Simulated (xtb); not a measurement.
The xtb input:
```
$ xtb mol.xyz --gfn 2 --uhf 1 --opt vtight --json

# file mol.xyz
3

Sb     0.04212779     0.83743088     0.01825754
H     -1.14102377    -0.33949436    -0.01582345
H      1.15088471    -0.37726510    -0.05827444
```

Problem. What does this run give for the total energy at the end of the optimisation, dipole moment?

Solution. 
```
Property                                          Value
-------------------------------------------  ----------
total energy at the end of the optimisation  -3.1864 Eh
dipole moment                                    1.10 D
```
